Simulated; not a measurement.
Born–Oppenheimer molecular dynamics of CH5Cl2Ga (9 atoms, charge 0, multiplicity 1). It starts at the highest image of a converged band. Of that band: Neighbouring images differ by up to 1.2 eV, so the band resolves the path poorly. A vibrational analysis at the climbing image gives one clearly imaginary mode, 1518i cm⁻¹: a first-order saddle point.

Computed with an electronic-structure code, RHF/def2-SVP.

```
ensemble                      : NVE (velocity Verlet)
time step                     : 0.5 fs
steps asked                   : 200
starting velocities drawn for : 300 K
seed                          : 10776
```

Frames 5 fs apart, positions in Å.

Velocities at 30 fs (Å/ps):

```
Ga -0.05 -4.03 4.54
Cl -0.71 -0.81 -5.45
C 5.02 5.56 -3.26
H -12.76 15.33 -31.93
H 6.52 -20.77 -1.51
H 0.78 12.56 2.25
Cl -0.28 1.81 0.18
H -11.17 69.30 -27.24
H -4.65 100.92 -31.48
```

```xyz
9
Properties=species:S:1:pos:R:3 time_fs=30 energy_less_start_eV=-0.954 T=1355
Ga -0.027 0.383 -0.157
Cl -0.039 -0.131 2.297
C 1.736 0.142 -1.052
H 1.851 -0.950 -0.955
H 1.646 0.563 -2.062
H 2.591 0.587 -0.528
Cl -1.943 -0.129 -0.937
H -0.148 2.808 0.482
H -0.304 2.396 1.125
9
Properties=species:S:1:pos:R:3 time_fs=35 energy_less_start_eV=-1.158 T=1580
Ga -0.026 0.360 -0.130
Cl -0.043 -0.133 2.261
C 1.753 0.177 -1.061
H 1.813 -0.908 -1.147
H 1.705 0.448 -2.112
H 2.565 0.645 -0.528
Cl -1.945 -0.119 -0.937
H -0.201 3.170 0.304
H -0.332 2.890 1.005
9
Properties=species:S:1:pos:R:3 time_fs=40 energy_less_start_eV=-1.332 T=1774
Ga -0.022 0.334 -0.095
Cl -0.046 -0.129 2.210
C 1.743 0.210 -1.075
H 1.870 -0.884 -1.200
H 1.769 0.479 -2.143
H 2.579 0.669 -0.527
Cl -1.948 -0.107 -0.937
H -0.260 3.524 0.156
H -0.352 3.385 0.850
9
Properties=species:S:1:pos:R:3 time_fs=45 energy_less_start_eV=-1.589 T=2056
Ga -0.015 0.303 -0.056
Cl -0.048 -0.121 2.145
C 1.720 0.236 -1.096
H 1.970 -0.824 -1.086
H 1.758 0.676 -2.087
H 2.557 0.644 -0.548
Cl -1.951 -0.093 -0.938
H -0.314 3.883 -0.030
H -0.376 3.867 0.733
9
Properties=species:S:1:pos:R:3 time_fs=50 energy_less_start_eV=-1.600 T=2069
Ga -0.006 0.269 -0.015
Cl -0.050 -0.110 2.072
C 1.696 0.264 -1.098
H 2.002 -0.799 -1.085
H 1.659 0.815 -2.049
H 2.510 0.715 -0.499
Cl -1.953 -0.077 -0.939
H -0.374 4.233 -0.184
H -0.393 4.353 0.583
9
Properties=species:S:1:pos:R:3 time_fs=55 energy_less_start_eV=-1.536 T=1998
Ga 0.004 0.233 0.021
Cl -0.052 -0.099 2.005
C 1.673 0.302 -1.071
H 1.961 -0.725 -1.282
H 1.527 0.796 -2.022
H 2.391 0.832 -0.464
Cl -1.953 -0.059 -0.939
H -0.433 4.597 -0.293
H -0.409 4.820 0.387
9
Properties=species:S:1:pos:R:3 time_fs=60 energy_less_start_eV=-1.161 T=1583
Ga 0.014 0.196 0.044
Cl -0.053 -0.089 1.959
C 1.633 0.344 -1.036
H 1.966 -0.641 -1.425
H 1.393 0.817 -2.006
H 2.377 0.925 -0.466
Cl -1.950 -0.040 -0.939
H -0.493 4.955 -0.438
H -0.426 5.292 0.228
9
Properties=species:S:1:pos:R:3 time_fs=65 energy_less_start_eV=-1.107 T=1524
Ga 0.022 0.160 0.048
Cl -0.056 -0.084 1.951
C 1.587 0.388 -1.021
H 2.031 -0.531 -1.372
H 1.270 0.950 -1.891
H 2.406 0.925 -0.562
Cl -1.944 -0.019 -0.937
H -0.556 5.310 -0.571
H -0.439 5.766 0.056
9
Properties=species:S:1:pos:R:3 time_fs=70 energy_less_start_eV=-1.243 T=1674
Ga 0.027 0.124 0.033
Cl -0.061 -0.083 1.985
C 1.554 0.442 -1.021
H 2.044 -0.505 -1.328
H 1.187 1.093 -1.834
H 2.420 0.968 -0.587
Cl -1.935 0.002 -0.934
H -0.610 5.701 -0.661
H -0.461 6.204 -0.160
9
Properties=species:S:1:pos:R:3 time_fs=75 energy_less_start_eV=-1.664 T=2139
Ga 0.028 0.089 0.005
Cl -0.067 -0.086 2.051
C 1.554 0.506 -1.037
H 1.920 -0.435 -1.414
H 1.196 1.101 -1.860
H 2.327 1.048 -0.507
Cl -1.924 0.024 -0.932
H -0.667 6.081 -0.773
H -0.479 6.652 -0.354
9
Properties=species:S:1:pos:R:3 time_fs=80 energy_less_start_eV=-1.599 T=2068
Ga 0.026 0.056 -0.026
Cl -0.072 -0.092 2.132
C 1.563 0.572 -1.062
H 1.892 -0.374 -1.546
H 1.238 1.133 -1.959
H 2.261 1.109 -0.404
Cl -1.913 0.044 -0.929
H -0.731 6.447 -0.886
H -0.492 7.114 -0.547
9
Properties=species:S:1:pos:R:3 time_fs=85 energy_less_start_eV=-1.627 T=2098
Ga 0.022 0.025 -0.055
Cl -0.077 -0.098 2.211
C 1.566 0.626 -1.105
H 2.039 -0.241 -1.541
H 1.292 1.260 -1.932
H 2.267 1.098 -0.434
Cl -1.905 0.064 -0.928
H -0.778 6.863 -0.973
H -0.522 7.527 -0.766
```

Of the whole run (100 fs, mean temperature of the second half 1794 K): The conserved energy stayed within 0.21 meV per atom of its start (net change 0.052 meV per atom), so the integration is sound. The kinetic energy rose, since the run started high on the potential surface and went downhill. It ends in pieces (CH3Cl2Ga + H2), so much of that is their flight and rotation, not heat. A run of 0.1 ps of so small a system gives no equilibrium averages. The orbitals stay closed-shell, which can raise the energy where a bond breaks towards radicals; this wasn't checked here.

Time of the run: 3.5 min on 2 threads of Intel(R) Xeon(R) 6975P-C (Granite Rapids), with other jobs on the host, peak memory 0.26 GiB.
